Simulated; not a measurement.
Consider the substitution at a C–Te bond: `N=C[Te][SiH3]` + `CC(O)F` → `CC(F)OC=N` + `[SiH3][TeH]`.

Program: an electronic-structure code. Geometries: PBE0-D4/def2-TZVP. ΔE: electronic, gas phase. CCSD(T)/CBS is the MP2 limit (def2-TZVPP, def2-QZVPP) plus CCSD(T) − MP2 in def2-TZVPP, frozen cores. DFT in def2-TZVPP. Elements past krypton have def2 core potentials. For Te outer-core shells are correlated without core-valence functions, which leaves a few kJ/mol of doubt a bond. One conformer a species, not always the lowest.

```
  level  ΔE (kJ/mol)
PBE0-D4        -13.6
 r2SCAN        -11.7
```

(1) What does CCSD(T)/CBS give? (Estimate.)

Largest T1 diagnostic among the species: 0.014.

## Answers

(1) The calculation gave: -7.1 kJ/mol. The listed levels differ from it by -6.5, -4.6 kJ/mol.

In def2-TZVPP, CCSD(T) changes the Hartree–Fock value by +27.6 kJ/mol (the triples alone add +5.1 kJ/mol) and MP2 changes it by +33.7 kJ/mol. The D4 term adds +4.4 kJ/mol with B3LYP and +2.1 kJ/mol with PBE0; it sums over pairs of atoms, weighted by their polarisabilities, and B3LYP, whose exchange is more repulsive, gets the larger term. From PBE to PBE0 (25 % exact exchange), in def2-TZVPP and without D4, ΔE moves by −10.1 kJ/mol.

B3LYP here is the variant with VWN-RPA as its local correlation; programs differ in this.

CCSD(T)/CBS has its own doubt, a few kJ/mol and more with outer-core shells, so smaller differences from it don't rank the levels.

Wall-clock times of runs on species here (6 to 12 atoms): PBE0-D4/def2-TZVPP single point (4 runs), 1.9 to 10 s each on 2 to 4 threads; PBE0-D4/def2-TZVP vibrational analysis (2 runs), 53 s to 3.9 min each on 2 threads. They ran on various Arm Neoverse and Intel Xeon processors (where recorded). Some hosts were shared, so the times are rough. The program was a development build.
